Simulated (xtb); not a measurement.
rhenium atom (Re), sextet (GFN-xTB shapes and energies of metal compounds can be far from the true ones).

xtb was given this input:
```
$ xtb mol.xyz --gfn 2 --uhf 5 --etemp 5000 --json

# file mol.xyz
1

Re     0.00000000     0.00000000     0.00000000
```

Task: What is the computed total energy (a free energy at this electronic temperature) (GFN2-xTB)?

Result: -3.0028 Eh
